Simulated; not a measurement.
Isolated molecules relaxed with PBE0-D4/def2-TZVP; ΔE leaves out vibrations. CBS: MP2 limit from def2 TZ/QZ plus the TZ coupled-cluster correction, frozen cores. Scalar relativity is left out up to krypton. Each species was taken in one conformer, which may not be the lowest.

`[F][Zn][CH2]BCl` + `CC(F)[SiH3]` → `CC([SiH3])BCl` + `F[CH2][Zn][F]`  (redistribution)

`[F][Zn][CH2]BCl`:

Cartesian coordinates in Å:
```
F 2.453 2.046 -0.699
Zn 1.261 0.776 -0.532
C -0.026 -0.668 -0.401
B -0.871 -0.224 0.779
Cl -2.291 0.797 0.546
H -0.514 -0.689 -1.377
H 0.585 -1.558 -0.229
H -0.597 -0.482 1.913
```

`CC(F)[SiH3]`:

Z-matrix (Å, degrees):
```
C
C 1 1.510
H 1 1.092 2 111.2
H 1 1.093 2 110.5 3 120.5
H 1 1.093 2 110.1 3 -120.0
F 2 1.402 1 108.9 3 -63.4
Si 2 1.902 1 114.3 3 57.2
H 2 1.097 1 109.8 3 -179.5
H 7 1.486 2 109.3 1 -57.0
H 7 1.488 2 108.7 1 62.3
H 7 1.484 2 110.1 1 -177.9
```

`CC([SiH3])BCl`:

Cartesian coordinates in Å:
```
C 1.132 -1.049 0.126
C 0.401 0.298 0.142
Si -0.925 0.299 -1.222
B -0.353 0.623 1.440
Cl -0.699 2.281 1.902
H 0.460 -1.866 0.403
H 1.544 -1.279 -0.859
H 1.960 -1.055 0.839
H 1.059 1.125 -0.151
H -0.265 -0.097 -2.495
H -1.986 -0.696 -0.912
H -1.543 1.640 -1.375
H -0.785 -0.225 2.163
```

`F[CH2][Zn][F]`:

```xyz
6

F    -0.252    1.274    1.159
C     0.104    0.719   -0.065
Zn   -0.132   -1.210   -0.016
F    -0.345   -2.946    0.030
H    -0.520    1.176   -0.839
H     1.145    0.987   -0.269
```

```
          species  HF/def2-QZVPP energy (Eh)
`[F][Zn][CH2]BCl`                -2401.26309
    `CC(F)[SiH3]`                 -468.27187
  `CC([SiH3])BCl`                 -853.63739
  `F[CH2][Zn][F]`                -2015.87575
```

(1) Work out ΔE.

Largest T1 diagnostic among the species: 0.016.

Results:

(1) ΔE = (-853.63739) + (-2015.87575) − (-2401.26309) − (-468.27187) = 0.02182 Eh = +57.3 kJ/mol. CCSD(T)/CBS gives +49.0 kJ/mol.

In def2-TZVPP, CCSD(T) changes the Hartree–Fock value by −7.5 kJ/mol (the triples alone add −0.4 kJ/mol) and MP2 by −8.0 kJ/mol. The D4 term adds −4.2 kJ/mol with B3LYP and −2.5 kJ/mol with PBE0; it sums over pairs of atoms, weighted by their polarisabilities, and B3LYP, whose exchange is more repulsive, gets the larger term.

B3LYP here is the variant with VWN-RPA as its local correlation; programs differ in this.

Wall times of runs on species here (6 to 13 atoms): PBE0-D4/def2-TZVPP single point (4 runs), 3 to 5.5 s each on 2 to 4 threads; PBE0-D4/def2-TZVP relaxation (4 runs), 23 to 50 s each on 2 to 4 threads; MP2/def2-QZVPP single point (2 runs), 35 to 36 s each on 2 to 4 threads; PBE0-D4/def2-TZVP vibrational analysis (2 runs), 56 s to 3.2 min each on 2 threads; CCSD(T)/def2-TZVPP single point (2 runs), 3.2 to 7.9 min each on 2 to 4 threads. They ran on Arm Neoverse V1 or Intel Xeon Platinum 8259CL. The hosts were shared, so the times are rough. The program was a development build.
